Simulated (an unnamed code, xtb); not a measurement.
One start, two levels: [C2H7OSi]− (intended: bonds 6 C–H, 2 C–Si, 1 H–Si, 1 O–Si), positions of C3 and O4 exchanged.

```xyz
11

C      0.6120    -1.1237     0.8705
Si    -0.7987     0.0642     0.3065
C     -1.4889     0.8529     1.4295
O      0.0392     1.1176    -1.0674
H      1.4627    -1.1457     0.1910
H      0.9869    -0.8174     1.8466
H      0.2516    -2.1453     0.9797
H     -1.6804    -0.8510    -0.5084
H      0.8618     1.7099    -0.6672
H     -0.6826     1.8157    -1.4904
H      0.4363     0.5230    -1.8905
```
Charge -1, spin multiplicity 1.

With GFN2-xTB (xtb 6.7.1) the first stationary point (minimum of the loosely bound pieces) lies 278.9 kcal/mol below the start; it ends as a complex of C2H5OSi + H2 (closest contact O4···H9 1.9 Å, total charge -1), SMILES C[Si@H]1[CH-]O1.[H][H]; point group C1.

Task: What does PBE0/def2-TZVPD, restricted as run in the unnamed code give from the same start?

Result: A different structure: the first stationary point (minimum of the loosely bound pieces) lies 210.9 kcal/mol below the start; it ends as a complex of C2H5Si + H2O (closest contact C3···H9 1.8 Å, total charge -1), SMILES O.[H]/[C-]=[SiH]\C; point group C1.
Bonds (Å): C1–Si2 1.914, C1–H5 1.096, C1–H6 1.093, C1–H7 1.096, Si2–C3 1.702, Si2–H8 1.501, C3–H10 1.099, O4–H9 1.030, O4–H11 0.960; angles (°): Si2–C1–H5 111.4, Si2–C1–H6 110.0, Si2–C1–H7 111.4, H5–C1–H6 108.2, H5–C1–H7 107.5, H6–C1–H7 108.2, C1–Si2–C3 134.0, C1–Si2–H8 105.5, C3–Si2–H8 120.5, Si2–C3–H10 116.1, H9–O4–H11 101.6; closest contact between the pieces: C3···H9 1.79. Which piece holds the charge is not read from the run. Distances between the pieces and their soft modes are only loosely converged.
PBE0: Another start of this set ends 92.0 kcal/mol lower at this level (the intended structure, bonds 6 C–H, 2 C–Si, 1 H–Si, 1 O–Si; Cs). Bonds are judged by distance (1.2 times the sum of covalent radii, 1.32 for bridging hydrogen, 1.5 where pieces are held stiffly; atoms across a flat four-ring of two O, N, S or halogen bridges, and doubly bridged s-block atoms, are not joined).
